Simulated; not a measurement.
All-electron atom: Cf7+ in [Xe] 4f14 5d10 5f(5/2: 6, 7/2: 0) 6s1 6p6 (not the ground configuration). Calculated with a radial shooting solver on a logarithmic mesh with Libxc functionals: Dirac Kohn-Sham, relativistic LDA (MacDonald-Vosko exchange, VWN5 correlation), spin-unpolarised, spherical densities, finite nucleus; Fermi nuclear charge, rms radius 5.84 fm (estimated from 0.836 A^(1/3) + 0.57 fm).

Spin-orbit splittings of the eigenvalues, e(l+1/2) - e(l-1/2), with zeta = 2 splitting/(2l+1) and mean radii in bohr:

shell,occ.,splitting (eV),zeta (eV),<r> j=l-1/2,<r> j=l+1/2
2p,6,5177,3451,0.04124,0.05225
3p,6,1214,809.5,0.1255,0.1452
3d,10,238.6,95.44,0.1246,0.1303
4p,6,327.3,218.2,0.2868,0.3248
4d,10,59.14,23.66,0.3187,0.3297
4f,14,16.30,4.657,0.3131,0.3184
5p,6,84.50,56.33,0.6082,0.6866
5d,10,12.90,5.160,0.7484,0.7742
5f,6,2.146,0.6132,0.9888,1.007
6p,6,17.78,11.85,1.322,1.491

The run behind this took 0.53 s (wall time) on one thread (processor not recorded).
